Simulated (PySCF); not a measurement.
**Deuteron quadrupole couplings in `CN[SiH2]F`**

Species: CH₆FNSi.
Structure used (PBE0-D3(BJ)/def2-SVP), in Å, numbered top down from 1:
```
atom  x, y, z in Å
C1    -1.5994   -0.2965    0.0229
N2    -0.3291    0.2658   -0.3591
Si3    1.2029   -0.1696    0.2703
F4     2.2753    0.7622   -0.5177
H5    -2.2657    0.4367    0.5129
H6    -1.4515   -1.1162    0.7445
H7    -2.1475   -0.7294   -0.8332
H8    -0.3667    1.0212   -1.0330
H9     1.3566    0.1013    1.7314
H10    1.5490   -1.6004    0.0178
```

Level: PBE0/pcSseg-1 (PySCF, non-relativistic); Q(2H) = 0.00286 b; rigid geometry, the same for H and D, with no vibrational averaging.

Task: Rank these positions by the coupling χzz of a deuteron there, largest first.
A. H10 (Si–H hydrogen)
B. H6 (methyl hydrogen)
C. H8 (N–H hydrogen)

Result: C (275 kHz), B (191 kHz), A (90 kHz).

Task: Tabulate Vzz, the asymmetry η and χzz = 234.96 MHz × Q × Vzz for every hydrogen position.

Result: 
```
atom  bonded to  bond length (Å)  Vzz (au)     η  χzz (kHz)
  H5         C1            1.105    0.2789  0.05        187
  H6         C1            1.102    0.2836  0.10        191
  H7         C1            1.105    0.2799  0.05        188
  H8         N2            1.013    0.4096  0.20        275
  H9        Si3            1.494    0.1339  0.03         90
 H10        Si3            1.493    0.1342  0.04         90
```

Task: Average by the element that carries the hydrogen.

Result: on C: 189 kHz over 3 positions, mean bond length 1.104 Å; on N: 275 kHz over 1 position, mean bond length 1.013 Å; on Si: 90 kHz over 2 positions, mean bond length 1.494 Å.

Task: A static deuteron (I = 1) shows a doublet split by (3/2)χ, (3/4)χ(1 + η) and (3/4)χ(1 − η) with the field along z, y and x of the gradient. What are these for H9?

Result: With |χ| = 90.0 kHz and η = 0.035: 135, 70 and 65 kHz, to first order and without motion.

Isolated species at its PBE0-D3(BJ)/def2-SVP geometry (one conformer only). The basis is small and wasn't made for field gradients, so the couplings can be 20 % off.

Run time: the PBE0/pcSseg-1 NMR shielding run behind this (10 atoms in its input) needed 5.8 s on one thread (processor not recorded).
